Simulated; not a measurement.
A set of 12 reactions (ligand exchange), with CCSD(T)/CBS values in kJ/mol:

```csv
reaction,ΔE
`NBN` + H–F → `NBF` + NH₃,-43.3
`CBBF` + `C[SiH2]N` → `CBN[SiH2]C` + `BF`,-164.9
`O=CBF` + `N[CH2][SnH3]` → `FBN[CH2][SnH3]` + `C=O`,-154.7
`CC[O][InH2]` + `O[SiH3]` → `[SiH3][O][InH2]` + `CCO`,-27.5
`C=C[SiH2][SiH2]S` + `[AlH2][SH]` → `C=C[SiH2][S][AlH2]` + `[SiH3]S`,-63.2
`C[SiH2]C(O)O` + `BS` → `BS[SiH2]C` + `OCO`,-81.9
`C[CH2][Ga]([CH3])[Cl]` + HCl → `[CH3][Ga]([Cl])[Cl]` + `CC`,-133.4
`C#CBN` + `[CH3][AlH][OH]` → `[CH3][AlH][O]BN` + `C#C`,-65.7
`CC(=S)[SiH2]O` + `[NH2][GaH][OH]` → `[NH2][GaH][O][SiH2]O` + `CC=S`,-125.3
`[AlH2][SiH2]Cl` + `N=C[SeH]` → `[AlH2]/[N]=C\[SeH]` + `[SiH3]Cl`,-99.8
`[SiH3]CC[SeH]` + `OB(O)O[SiH3]` → `OB(O[SiH3])O[SiH3]` + `CC[SeH]`,-84.9
`C[SiH2]SCF` + `OB(O)O` → `C[SiH2]OB(O)O` + `FCS`,-36.8
```

Program: an electronic-structure code. Geometries: PBE0-D4/def2-TZVP. ΔE: electronic, gas phase. CCSD(T)/CBS adds triple-zeta CCSD(T) − MP2 to the extrapolated MP2 energy (def2 sets, frozen cores). This one scheme is used for every species. Functionals use def2-TZVPP. Elements past krypton have def2 core potentials. For Ga, In, Se, Sn outer-core shells are correlated without core-valence functions, which leaves a few kJ/mol of doubt a bond. Scalar relativity is left out up to krypton. Each species was taken in one conformer, which may not be the lowest.

**Question.** Give the mean, mean absolute and largest difference (level minus CCSD(T)/CBS, kJ/mol) for: PBE-D4, PBE0-D4, ωB97M-V, B2PLYP, PBE, HF/def2-TZVPP, MP2/def2-TZVPP, SCS-MP2/def2-TZVPP, CCSD/def2-TZVPP, HF/def2-QZVPP, MP2/def2-QZVPP, SCS-MP2/def2-QZVPP, MP2/CBS(def2), CCSD/CBS(def2). (An estimate is asked.)

**Answer.** Computed: 
| level | mean | mean absolute | largest |
| --- | --- | --- | --- |
| PBE-D4 | 7.8 | 8.4 | 17.4 |
| PBE0-D4 | 3.9 | 5.5 | 10.2 |
| ωB97M-V | -1.4 | 2.3 | -6.3 |
| B2PLYP | -3.3 | 4.0 | -11.1 |
| PBE | 8.0 | 9.1 | 16.6 |
| HF/def2-TZVPP | -13.2 | 14.7 | -33.0 |
| MP2/def2-TZVPP | -3.4 | 4.3 | -13.3 |
| SCS-MP2/def2-TZVPP | -4.8 | 4.8 | -11.2 |
| CCSD/def2-TZVPP | -2.3 | 3.0 | -8.2 |
| HF/def2-QZVPP | -13.8 | 15.3 | -32.6 |
| MP2/def2-QZVPP | -3.0 | 4.1 | -13.1 |
| SCS-MP2/def2-QZVPP | -4.4 | 4.4 | -10.9 |
| MP2/CBS(def2) | -2.4 | 4.4 | -12.5 |
| CCSD/CBS(def2) | -1.3 | 2.0 | -4.4 |

The largest T1 diagnostic in the set is 0.016, for `CC[O][InH2]` (customary mark 0.02).

CCSD(T)/CBS is a level of theory with its own doubt, and the functionals carry their triple-zeta basis error, so these figures describe this set and don't rank the functionals.

Wall-clock times of runs on species here (2 to 15 atoms): PBE-D4/def2-TZVPP single point (48 runs), 0.2 to 8 s each on 2 to 4 threads, plus one NVIDIA H100 GPU for 3 of the runs; wB97M-V/def2-TZVPP single point (48 runs), 0.55 to 25 s each on 2 to 4 threads, plus one NVIDIA H100 GPU for 3 of the runs; MP2/def2-QZVPP single point (35 runs), 4.3 to 55 s each on 2 to 4 threads, plus one NVIDIA H100 GPU for 4 of the runs; PBE0-D4/def2-TZVP vibrational analysis (37 runs), 1.2 s to 5.3 min each on 2 to 4 threads, plus one NVIDIA H100 GPU for one of the runs. They ran on various AMD EPYC, Arm Neoverse and Intel Xeon processors (where recorded). Some hosts and some GPUs were shared, so the times are rough. The program was a development build.
